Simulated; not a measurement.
Task: Species: the seaborgium ion Sg9+. Configuration: [Rn] 5f11. Calculated with a radial shooting solver on a logarithmic mesh with Libxc functionals: Dirac Kohn-Sham, BLYP, spin-unpolarised, spherical densities, finite nucleus; open shells fill j = l - 1/2 first; Fermi nuclear charge, rms radius 5.97 fm (estimated from 0.836 A^(1/3) + 0.57 fm).

Spin-orbit splittings of the eigenvalues, e(l+1/2) - e(l-1/2), with zeta = 2 splitting/(2l+1) and mean radii in bohr:

| shell | occ. | splitting (eV) | zeta (eV) | <r> j=l-1/2 | <r> j=l+1/2 |
|---|---|---|---|---|---|
| 2p | 6 | 7972 | 5315 | 0.03523 | 0.04757 |
| 3p | 6 | 1903 | 1269 | 0.1093 | 0.1313 |
| 3d | 10 | 346.9 | 138.8 | 0.1122 | 0.1184 |
| 4p | 6 | 530.2 | 353.4 | 0.2488 | 0.2897 |
| 4d | 10 | 90.39 | 36.15 | 0.2819 | 0.2932 |
| 4f | 14 | 25.96 | 7.416 | 0.2736 | 0.2789 |
| 5p | 6 | ? | ? | 0.5165 | 0.5984 |
| 5d | 10 | 21.54 | 8.616 | 0.6400 | 0.6654 |
| 5f | 11 | 4.205 | 1.201 | 0.7956 | 0.8119 |
| 6p | 6 | 31.77 | 21.18 | 1.102 | 1.281 |

Estimate the 5p splitting.

Result: 145.9 eV (zeta = 97.25 eV).

Time and hardware: the run behind this took 0.24 s of wall time on one thread (processor not recorded).
